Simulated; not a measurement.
Results of a calculation; reference values are marked as such.
Species: Np XVII. Configuration: [Xe] 4f14 5d9 (the NIST ground configuration).

Code: a radial shooting solver on a logarithmic mesh with Libxc functionals. Model: non-relativistic Kohn-Sham, LDA (Slater exchange, Perdew-Wang correlation), spin-unpolarised, spherical densities, point nucleus; relativity is left out, which matters for an element this heavy.

Energy parts (eV):
| part | energy |
|---|---|
| total | -714377.61 |
| kinetic | 714196.93 |
| electron-nucleus | -1672414.80 |
| Hartree | 255315.21 |
| exchange-correlation | -11474.95 |

Orbitals (lengths in bohr, moments of r in powers of bohr; <r^-3> diverges for s and p1/2; r(90%) holds 90 % of the orbital's charge):
| orbital | occ. | eigenvalue (eV) | <r^-3> | r(90%) |
|---|---|---|---|---|
| 1s | 2 | -102968.2 | - | 0.0289 |
| 2s | 2 | -18137.62 | - | 0.104 |
| 2p | 6 | -17567.88 | 29090 | 0.0924 |
| 3s | 2 | -4801.340 | - | 0.246 |
| 3p | 6 | -4521.289 | 6601 | 0.238 |
| 3d | 10 | -3996.459 | 1203 | 0.214 |
| 4s | 2 | -1427.353 | - | 0.512 |
| 4p | 6 | -1297.609 | 1717 | 0.517 |
| 4d | 10 | -1055.208 | 287.9 | 0.523 |
| 4f | 14 | -719.1734 | 74.65 | 0.523 |
| 5s | 2 | -521.5200 | - | 1.02 |
| 5p | 6 | -469.4931 | 445.6 | 1.06 |
| 5d | 9 | -376.9338 | 66.08 | 1.15 |

The highest occupied level is 5d at -376.93 eV. Virial ratio -V/T = 2.00025. For comparison, the ionisation energy in NIST's Atomic Spectra Database is 382 eV (theoretical). In exact Kohn-Sham theory the highest level is minus the ionisation energy; the functional's error, spin-orbit coupling or QED terms that a run lacks, the filling of open shells and the uncertainty of a tabulated value can all part the two. The electron density at the nucleus is 5.799e+05 e/bohr^3.

Beside tabulated values, note that spin-unpolarised runs miss the spin-polarisation part of the exchange energy of open shells.

Time and hardware: the run behind this took 0.1 s of wall time on one thread (processor not recorded).
